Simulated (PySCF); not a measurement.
Cost against size for one kind of job: delta-SCF UKS SCAN, pcX-2 on the ionised atom, pcseg-1 elsewhere, spin-free X2C in PySCF. Hardware: one thread, Arm Neoverse V1, shared host. Times come from a shared host and carry two figures at best.

```json
{"species (SMILES)": "COCBF", "atoms": "11", "electrons": "40", "basis functions": "131", "SCF cycles": "88", "core holes": "5", "wall time": "30 s"}
{"species (SMILES)": "B[AsH]CC", "atoms": "12", "electrons": "58", "basis functions": "140", "SCF cycles": "53", "core holes": "3", "wall time": "?"}
{"species (SMILES)": "CCB(Cl)Cl", "atoms": "10", "electrons": "56", "basis functions": "145", "SCF cycles": "95", "core holes": "5", "wall time": "?"}
{"species (SMILES)": "C=[C]([GeH3])CC", "atoms": "15", "electrons": "66", "basis functions": "164", "SCF cycles": "76", "core holes": "4", "wall time": "?"}
{"species (SMILES)": "C[C@@H]1C[CH2][GeH2]1", "atoms": "15", "electrons": "66", "basis functions": "164", "SCF cycles": "65", "core holes": "4", "wall time": "33 s"}
{"species (SMILES)": "CB(C)CB(F)F", "atoms": "15", "electrons": "54", "basis functions": "169", "SCF cycles": "84", "core holes": "5", "wall time": "47 s"}
```

Task: Estimate the withheld figures.

Result: `B[AsH]CC`: 18 s; `CCB(Cl)Cl`: 25 s; `C=[C]([GeH3])CC`: 40 s.

Task: Which species took longest, and how many times the shortest run?

Result: `CB(C)CB(F)F`, at 47 s: about 2.6 times the shortest (18 s).
